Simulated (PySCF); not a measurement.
Run record: geometry optimisation, `CC(C)(C)[N+](=O)[O-]`.

Method: PBE0-D3(BJ)/def2-SVP geometry optimisation, gas phase (PySCF 2.14.0). Start geometry: GFN2-xTB. The command runs a driver script over a list of jobs; the input below is this job's line of settings and its coordinates in Å.

Command:
```bash
OMP_NUM_THREADS=1 python probes_run.py task.json out
```

Input:
```
{"job": {"xc": "PBE0", "basis": "def2-SVP", "d3": "d3bj", "grid": 1, "shake": 0.01, "kind": "geom"}, "charge": 0, "multiplicity": 1}
C     -0.805650    -0.664160    -1.076620
C     -0.035390     0.019770     0.039080
C      1.096310     0.859240    -0.531100
C      0.490780    -0.986260     1.060190
N     -0.970840     0.979890     0.697550
O     -1.210740     0.841720     1.877750
O     -1.420070     1.858570     0.013800
H     -0.161200    -1.282920    -1.666000
H     -1.641430    -1.230520    -0.654860
H     -1.246550     0.115510    -1.731180
H      0.718650     1.631050    -1.172960
H      1.682980     1.337500     0.286650
H      1.764940     0.237570    -1.097930
H      1.117420    -1.689370     0.593260
H     -0.381310    -1.551350     1.489750
H      0.983050    -0.478640     1.883350
```

Output:
```
step   0  E = -362.29515534  max force = 0.049533
step   1  E = -362.30069000  max force = 0.007026
step   2  E = -362.30079558  max force = 0.004207
step   3  E = -362.30082188  max force = 0.003749
step   4  E = -362.30092304  max force = 0.001218
step   5  E = -362.30093065  max force = 0.001214
step   6  E = -362.30094161  max force = 0.000388
optimisation converged
```

Energies in Eh; «max force» is the largest Cartesian gradient component in Eh/bohr.

Give the first gradient maximum in eV/Å.

With 1 Eh/bohr = 51.422 eV/Å, 2.547 eV/Å.

How much energy does the optimisation release, in eV?

E(step 0) − E(last step) = 0.005786 Eh, which is 0.157 eV.

Main results: final energy -362.30094 Eh after 6 steps; dipole 3.64 D.

Give the final coordinates.

0.035 Å rms from the input after alignment:
```
atom  x, y, z in Å
C1    -0.8066   -0.9004   -1.1608
C2    -0.0061   -0.2471   -0.0398
C3     1.1360    0.5993   -0.5896
C4     0.4777   -1.2611    0.9787
N5    -0.9674    0.7320    0.6520
O6    -1.2054    0.5719    1.8245
O7    -1.4273    1.6120   -0.0383
H8    -0.1526   -1.5785   -1.7278
H9    -1.6438   -1.4891   -0.7566
H10   -1.2066   -0.1393   -1.8436
H11    0.7537    1.3665   -1.2756
H12    1.6874    1.0943    0.2239
H13    1.8380   -0.0479   -1.1350
H14    1.1520   -1.9711    0.4775
H15   -0.3594   -1.8214    1.4153
H16    1.0262   -0.7765    1.7975
```

How long does this job take on an Intel Xeon 6975P-C with one thread (shared host)? And the peak memory of the process?

About 41 s, with 0.60 GiB resident at the peak, the Python interpreter and its libraries included.
Labels such as C1 count atoms from 1, the log's own numbers from 0.
